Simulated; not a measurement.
Program: an electronic-structure code. Geometries: PBE0-D4/def2-TZVP. ΔE: electronic, gas phase. CCSD(T)/CBS is the MP2 limit (def2-TZVPP, def2-QZVPP) plus CCSD(T) − MP2 in def2-TZVPP, frozen cores. This one scheme is used for every species. DFT in def2-TZVPP. B3LYP here is the variant with VWN-RPA as its local correlation; programs differ in this. For Ga outer-core shells are correlated without core-valence functions, which leaves a few kJ/mol of doubt a bond. Scalar relativity is left out up to krypton. One conformer a species, not always the lowest. Close contacts that the SMILES don't draw, and that count in the energies: O···Ga 2.22 Å in `C[C](C)([GaH2])CO`.

Reaction (ligand exchange at a Ga–C bond): `C[C](C)([GaH2])CO` + PH₃ → `[PH2][GaH2]` + `CC(C)CO`

CCSD(T)/CBS gives -10.3 kcal/mol.

Q: Another level gave -16.3 kcal/mol. Which?
A. r2SCAN/def2-TZVPP
B. ωB97M-V/def2-TZVPP
C. HF/def2-TZVPP
D. B3LYP/def2-TZVPP

A: C. HF/def2-TZVPP -16.3, r2SCAN -12.8, ωB97M-V -10.8, B3LYP -15.1 kcal/mol.

Largest T1 diagnostic among the species: 0.014.

The D4 term adds +3.0 kcal/mol with B3LYP and +1.7 kcal/mol with PBE0; it sums over pairs of atoms, weighted by their polarisabilities, and B3LYP, whose exchange is more repulsive, gets the larger term. In def2-TZVPP, CCSD(T) changes the Hartree–Fock value by +6.7 kcal/mol (the triples alone add +0.8 kcal/mol) and MP2 changes it by +7.5 kcal/mol.

CCSD(T)/CBS has its own doubt, a few kJ/mol and more with outer-core shells, so smaller differences from it don't rank the levels.

Wall times of runs on species here (4 to 17 atoms): PBE0-D4/def2-TZVPP single point (4 runs), 0.65 to 4.4 s each on 2 to 4 threads, plus one NVIDIA H100 GPU for one of the runs; PBE0-D4/def2-TZVP vibrational analysis (2 runs), 8.5 to 67 s each on 2 threads. They ran on various AMD EPYC, Arm Neoverse and Intel Xeon processors (where recorded). Some hosts and some GPUs were shared, so the times are rough. The program was a development build.
